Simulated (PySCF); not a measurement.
Job file and geometry (Å, from GFN2-xTB) of an NMR shielding run on `CN(C)[SiH2][Se]CC[SiH3]`, C4H15NSeSi2, GIAO PBE0/pcSseg-1 NMR shielding, non-relativistic, gas phase (PySCF 2.14.0, density-fitted response routines); density fitting, a coarse starting grid and PySCF grid level 2 are the driver's defaults:

```
$ OMP_NUM_THREADS=1 python probes_run.py task.json out

{"job": {"kind": "nmr", "xc": "PBE0", "basis": "pcSseg-1"}, "charge": 0, "multiplicity": 1}
C     -3.160757     1.263140     0.581788
N     -2.758472     0.152322    -0.243616
C     -3.870332    -0.636701    -0.701677
Si    -1.206437    -0.559860    -0.222058
Se     0.274627     1.013192     0.469115
C      1.880363    -0.059370     0.023154
C      3.151525     0.615945     0.482565
Si     4.701239    -0.401585     0.053336
H     -2.282696     1.833221     0.884506
H     -3.690098     0.928114     1.481124
H     -3.825933     1.921281     0.015805
H     -4.586933    -0.000405    -1.226868
H     -4.390078    -1.124281     0.130893
H     -3.517268    -1.404971    -1.382780
H     -0.889354    -0.966099    -1.595552
H     -1.031191    -1.727206     0.664024
H      1.743044    -1.028843     0.503783
H      1.865701    -0.197500    -1.058630
H      3.100465     0.777064     1.561630
H      3.218033     1.605482     0.024669
H      5.876473     0.307248     0.558594
H      4.602287    -1.722039     0.678492
H      4.791041    -0.561163    -1.399276
```

Question: Write the output of this run.

Answer: 
```
coarse grid: 83080 points
cycle   1  E = -3195.6176625872  dE = -4.888e-01  |g| = 7.507e-01  |ddm| = 4.280e+00
cycle   2  E = -3195.6060008874  dE =  1.166e-02  |g| = 5.847e-01  |ddm| = 9.111e-01
cycle   3  E = -3195.6588059722  dE = -5.281e-02  |g| = 2.008e-01  |ddm| = 6.687e-01
cycle   4  E = -3195.6676359260  dE = -8.830e-03  |g| = 3.746e-02  |ddm| = 1.985e-01
cycle   5  E = -3195.6678485184  dE = -2.126e-04  |g| = 1.078e-02  |ddm| = 3.382e-02
cycle   6  E = -3195.6678744343  dE = -2.592e-05  |g| = 2.027e-03  |ddm| = 1.017e-02
cycle   7  E = -3195.6678751846  dE = -7.502e-07  |g| = 8.856e-04  |ddm| = 2.797e-03
final grid: 173336 points
cycle   8  E = -3195.6678961004  dE =  2.173e-07  |g| = 1.349e-03  |ddm| = 2.707e-03
cycle   9  E = -3195.6678953813  dE =  7.190e-07  |g| = 2.126e-03  |ddm| = 3.418e-03
cycle  10  E = -3195.6678965944  dE = -1.213e-06  |g| = 1.120e-04  |ddm| = 2.088e-03
cycle  11  E = -3195.6678965969  dE = -2.521e-09  |g| = 1.005e-05  |ddm| = 8.619e-05
cycle  12  E = -3195.6678965969  dE = -8.640e-12  |g| = 4.150e-06  |ddm| = 1.373e-05
converged SCF energy = -3195.6678965969

GIAO shielding tensors (ppm)
atom      isotropic    diamagn.    paramagn.     s11        s22        s33       span
  0 C      145.226     245.745    -100.519    125.831    127.447    182.399     56.568
  1 N      258.581     330.801     -72.220    222.699    262.278    290.766     68.068
  2 C      146.558     241.502     -94.944    121.869    131.110    186.695     64.826
  3 Si     366.432     884.285    -517.853    315.110    340.310    443.877    128.767
  4 Se    1989.134    3006.059   -1016.924   1632.527   1675.115   2659.761   1027.233
  5 C      161.164     255.184     -94.020    136.091    169.296    178.106     42.015
  6 C      173.747     249.618     -75.871    162.635    166.475    192.130     29.495
  7 Si     420.230     877.572    -457.342    391.687    401.255    467.748     76.061
  8 H       29.035      32.406      -3.371     21.447     32.583     33.076     11.630
  9 H       29.303      29.701      -0.399     25.474     26.238     36.195     10.721
 10 H       29.255      29.468      -0.214     25.270     26.202     36.293     11.023
 11 H       29.157      27.063       2.093     24.553     26.383     36.533     11.980
 12 H       29.186      27.218       1.968     24.454     26.762     36.344     11.890
 13 H       28.942      28.927       0.014     24.032     27.287     35.506     11.474
 14 H       26.371      33.584      -7.212     22.042     25.977     31.096      9.053
 15 H       26.011      32.958      -6.947     21.480     25.463     31.090      9.610
 16 H       29.294      36.080      -6.786     21.337     30.372     36.173     14.836
 17 H       29.069      35.955      -6.887     21.063     30.069     36.074     15.011
 18 H       30.552      30.902      -0.350     24.681     31.065     35.910     11.229
 19 H       30.502      30.817      -0.315     24.628     31.041     35.837     11.209
 20 H       27.721      26.392       1.329     24.076     25.252     33.836      9.760
 21 H       27.962      27.476       0.486     24.331     26.576     32.979      8.648
 22 H       27.937      27.454       0.483     24.350     26.440     33.020      8.670
```

Relativistic effects, spin–orbit coupling among them, are left out; they matter for Se and for the light atoms bonded to it.

Size and cost of the density-fitted run: 249 basis functions, 120 s wall time on 1 thread of an Arm Neoverse N1, shared host; peak memory 1.1 GiB.
